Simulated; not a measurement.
`CCCCc1ccccc1` + `[OH][Al]([F])[F]` → `CC[O][Al]([F])[F]` + `CCc1ccccc1`  (substitution at a C–C bond)

Program: an electronic-structure code. Geometries: PBE0-D4/def2-TZVP. ΔE: electronic, gas phase. CBS: MP2 limit from def2 TZ/QZ plus the TZ coupled-cluster correction, frozen cores. Functionals use def2-TZVPP. One conformer a species, not always the lowest.

`CCCCc1ccccc1`:

Z-matrix (Å, degrees):
```
C
C 1 1.520
H 1 1.092 2 112.0
H 1 1.094 2 111.0 3 -120.2
H 1 1.092 2 111.2 3 120.0
C 2 1.523 1 114.1 3 63.4
H 2 1.097 1 109.6 3 -59.3
H 2 1.095 1 109.1 3 -175.0
C 6 1.528 2 114.0 1 -65.1
H 6 1.096 2 109.7 1 57.3
H 6 1.095 2 109.5 1 173.2
C 9 1.500 6 112.2 2 -177.8
H 9 1.096 6 109.0 2 -56.1
H 9 1.094 6 109.8 2 60.5
C 12 1.392 9 120.8 6 -89.7
C 12 1.392 9 120.9 6 88.1
C 15 1.386 12 121.0 9 177.7
H 15 1.086 12 119.3 9 -2.5
C 16 1.386 12 121.0 9 -177.8
H 16 1.086 12 119.3 9 2.5
C 17 1.387 15 120.1 12 0.0
H 17 1.084 15 119.8 12 179.7
H 19 1.084 16 119.8 12 -179.7
H 21 1.084 17 120.3 15 179.8
```

`[OH][Al]([F])[F]`:

Cartesian coordinates in Å:
```
O 0.331 -0.401 -1.128
Al -0.149 0.320 0.305
F -0.587 1.893 0.294
F -0.196 -0.497 1.725
H 0.600 -1.315 -1.197
```

`CC[O][Al]([F])[F]`:

```xyz
11

C     0.584    1.001    0.786
C     0.810   -0.467    0.502
O     0.159   -0.897   -0.668
Al   -1.329   -0.724   -1.387
F    -1.579   -1.365   -2.870
F    -2.582    0.055   -0.673
H     1.120    1.304    1.689
H    -0.478    1.212    0.938
H     0.947    1.614   -0.043
H     0.469   -1.070    1.352
H     1.879   -0.665    0.375
```

`CCc1ccccc1`:

Z-matrix (Å, degrees):
```
C
C 1 1.525
H 1 1.093 2 111.2
H 1 1.093 2 110.9 3 -120.3
H 1 1.093 2 110.9 3 120.3
C 2 1.501 1 112.3 3 180.0
H 2 1.094 1 109.5 3 -58.3
H 2 1.094 1 109.5 3 58.3
C 6 1.392 2 120.8 1 -88.8
C 6 1.392 2 120.8 1 89.1
C 9 1.386 6 121.0 2 177.8
H 9 1.086 6 119.3 2 -2.5
C 10 1.386 6 121.0 2 -177.8
H 10 1.086 6 119.3 2 2.5
C 11 1.387 9 120.1 6 0.0
H 11 1.084 9 119.8 6 179.7
H 13 1.084 10 119.8 6 -179.7
H 15 1.084 11 120.3 9 179.8
```

```tsv
level	ΔE (kcal/mol)	difference from CCSD(T)/CBS
r2SCAN-D4	9.9	-2.0
PBE0-D4	10.4	-1.5
ωB97X-V	9.8	-2.1
B2PLYP	9.6	-2.3
PBE	9.3	-2.6
CCSD(T)/def2-TZVPP	11.4	-0.5
SCS-MP2/def2-QZVPP	11.7	-0.2
HF/CBS(def2)	7.1	-4.8
MP2/CBS(def2)	13.5	1.6
CCSD/CBS(def2)	11.5	-0.4
CCSD(T)/CBS	11.9	0
```

Largest T1 diagnostic among the species: 0.013.

The D4 term adds +0.8 kcal/mol with B3LYP and +0.6 kcal/mol with PBE0; it sums over pairs of atoms, weighted by their polarisabilities, and B3LYP, whose exchange is more repulsive, gets the larger term. In def2-TZVPP, CCSD(T) changes the Hartree–Fock value by +4.3 kcal/mol (the triples alone add +0.4 kcal/mol) and MP2 changes it by +5.9 kcal/mol.

B3LYP here is the variant with VWN-RPA as its local correlation; programs differ in this.

CCSD(T)/CBS has its own doubt, a few kJ/mol and more with outer-core shells, so smaller differences from it don't rank the levels.

Wall-clock times of runs on species here (5 to 24 atoms): PBE0-D4/def2-TZVPP single point (4 runs), 1.2 to 3.7 s each on 2 to 6 threads, plus one NVIDIA H100 GPU for 2 of the runs; r2SCAN-D4/def2-TZVPP single point (4 runs), 2 to 4.2 s each on 2 to 6 threads, plus one NVIDIA H100 GPU for 2 of the runs; wB97X-V/def2-TZVPP single point (4 runs), 2.4 to 7 s each on 2 to 6 threads, plus one NVIDIA H100 GPU for 2 of the runs; PBE0-D4/def2-TZVP relaxation (4 runs), 12 to 42 s each on 2 to 6 threads, plus one NVIDIA H100 GPU for 2 of the runs; CCSD(T)/def2-TZVPP single point (4 runs), 3.8 s to 3.5 min each on 2 to 6 threads, plus one NVIDIA H100 GPU for 3 of the runs; PBE0-D4/def2-TZVP vibrational analysis (2 runs), 28 s to 2.4 min each on 2 to 4 threads. They ran on AMD EPYC 7R13 or Arm Neoverse V2 (where recorded). Some hosts and some GPUs were shared with other jobs. The program was a development build.
